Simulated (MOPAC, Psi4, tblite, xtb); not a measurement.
Two rigid molecules brought together: C2H4 ··· CHF3 (SMILES C=C and FC(F)F). Monomers: optimised at B3LYP-D3(BJ) (def2-TZVP), held rigid. Orientation: a higher rigid-body minimum at GFN2-xTB. R is the distance of the centres of mass, along which the second monomer moves.

Geometry at R = 3.23 Å (first 6 atoms: monomer A):
```
11

C     -0.6614     0.0331    -0.0043
C      0.6615    -0.0331     0.0043
H     -1.1847     0.9813     0.0218
H     -1.2763    -0.8582    -0.0378
H      1.1847    -0.9813    -0.0218
H      1.2763     0.8582     0.0378
F      1.1151    -1.1177     3.0359
C     -0.1057    -0.8217     3.5028
F     -1.0055    -1.5660     2.8452
F     -0.3556     0.4701     3.2487
H     -0.1610    -1.0168     4.5739
```

Levels of theory: AM1, restricted, heats of formation (MOPAC); GFN2-xTB (tblite); GFN1-xTB (xtb); SAPT0/jun-cc-pVDZ, frozen core (Psi4).

Interaction energies in kJ/mol; the last columns give the difference from SAPT0:

```json
[
 {"R / Å": "2.60", "AM1": "31.35", "GFN2-xTB": "9.39", "GFN1-xTB": "7.98", "SAPT0/jun-cc-pVDZ": "38.29", "AM1 − SAPT0/jun-cc-pVDZ": "-6.94", "GFN2-xTB − SAPT0/jun-cc-pVDZ": "-28.90", "GFN1-xTB − SAPT0/jun-cc-pVDZ": "-30.31"},
 {"R / Å": "2.86", "AM1": "16.43", "GFN2-xTB": "-2.87", "GFN1-xTB": "-0.81", "SAPT0/jun-cc-pVDZ": "14.26", "AM1 − SAPT0/jun-cc-pVDZ": "2.17", "GFN2-xTB − SAPT0/jun-cc-pVDZ": "-17.13", "GFN1-xTB − SAPT0/jun-cc-pVDZ": "-15.07"},
 {"R / Å": "3.02", "AM1": "11.71", "GFN2-xTB": "-5.16", "GFN1-xTB": "-2.36", "SAPT0/jun-cc-pVDZ": "7.27", "AM1 − SAPT0/jun-cc-pVDZ": "4.44", "GFN2-xTB − SAPT0/jun-cc-pVDZ": "-12.43", "GFN1-xTB − SAPT0/jun-cc-pVDZ": "-9.62"},
 {"R / Å": "3.23", "AM1": "7.57", "GFN2-xTB": "-5.75", "GFN1-xTB": "-2.82", "SAPT0/jun-cc-pVDZ": "2.53", "AM1 − SAPT0/jun-cc-pVDZ": "5.04", "GFN2-xTB − SAPT0/jun-cc-pVDZ": "-8.28", "GFN1-xTB − SAPT0/jun-cc-pVDZ": "-5.35"},
 {"R / Å": "3.40", "AM1": "5.21", "GFN2-xTB": "-5.40", "GFN1-xTB": "-2.70", "SAPT0/jun-cc-pVDZ": "0.70", "AM1 − SAPT0/jun-cc-pVDZ": "4.51", "GFN2-xTB − SAPT0/jun-cc-pVDZ": "-6.11", "GFN1-xTB − SAPT0/jun-cc-pVDZ": "-3.41"},
 {"R / Å": "3.65", "AM1": "2.88", "GFN2-xTB": "-4.51", "GFN1-xTB": "-2.32", "SAPT0/jun-cc-pVDZ": "-0.40", "AM1 − SAPT0/jun-cc-pVDZ": "3.28", "GFN2-xTB − SAPT0/jun-cc-pVDZ": "-4.11", "GFN1-xTB − SAPT0/jun-cc-pVDZ": "-1.93"},
 {"R / Å": "3.97", "AM1": "1.30", "GFN2-xTB": "-3.32", "GFN1-xTB": "-1.80", "SAPT0/jun-cc-pVDZ": "-0.65", "AM1 − SAPT0/jun-cc-pVDZ": "1.95", "GFN2-xTB − SAPT0/jun-cc-pVDZ": "-2.68", "GFN1-xTB − SAPT0/jun-cc-pVDZ": "-1.16"},
 {"R / Å": "4.21", "AM1": "0.73", "GFN2-xTB": "-2.56", "GFN1-xTB": "-1.45", "SAPT0/jun-cc-pVDZ": "-0.54", "AM1 − SAPT0/jun-cc-pVDZ": "1.27", "GFN2-xTB − SAPT0/jun-cc-pVDZ": "-2.02", "GFN1-xTB − SAPT0/jun-cc-pVDZ": "-0.91"},
 {"R / Å": "4.71", "AM1": "0.27", "GFN2-xTB": "-1.42", "GFN1-xTB": "-0.88", "SAPT0/jun-cc-pVDZ": "-0.21", "AM1 − SAPT0/jun-cc-pVDZ": "0.48", "GFN2-xTB − SAPT0/jun-cc-pVDZ": "-1.21", "GFN1-xTB − SAPT0/jun-cc-pVDZ": "-0.67"},
 {"R / Å": "5.45", "AM1": "0.13", "GFN2-xTB": "-0.55", "GFN1-xTB": "-0.40", "SAPT0/jun-cc-pVDZ": "0.06", "AM1 − SAPT0/jun-cc-pVDZ": "0.07", "GFN2-xTB − SAPT0/jun-cc-pVDZ": "-0.61", "GFN1-xTB − SAPT0/jun-cc-pVDZ": "-0.46"},
 {"R / Å": "6.39", "AM1": "0.09", "GFN2-xTB": "-0.14", "GFN1-xTB": "-0.15", "SAPT0/jun-cc-pVDZ": "0.14", "AM1 − SAPT0/jun-cc-pVDZ": "-0.05", "GFN2-xTB − SAPT0/jun-cc-pVDZ": "-0.28", "GFN1-xTB − SAPT0/jun-cc-pVDZ": "-0.29"},
 {"R / Å": "7.73", "AM1": "0.06", "GFN2-xTB": "0.02", "GFN1-xTB": "-0.04", "SAPT0/jun-cc-pVDZ": "0.12", "AM1 − SAPT0/jun-cc-pVDZ": "-0.06", "GFN2-xTB − SAPT0/jun-cc-pVDZ": "-0.10", "GFN1-xTB − SAPT0/jun-cc-pVDZ": "-0.15"}
]
```

AM1 is furthest from SAPT0/jun-cc-pVDZ at 2.60 (-6.94 kJ/mol, below); its mean absolute difference over the points is 2.52 kJ/mol.

GFN2-xTB is furthest from SAPT0/jun-cc-pVDZ at 2.60 (-28.90 kJ/mol, below); its mean absolute difference over the points is 6.99 kJ/mol.

GFN1-xTB is furthest from SAPT0/jun-cc-pVDZ at 2.60 (-30.31 kJ/mol, below); its mean absolute difference over the points is 5.78 kJ/mol.
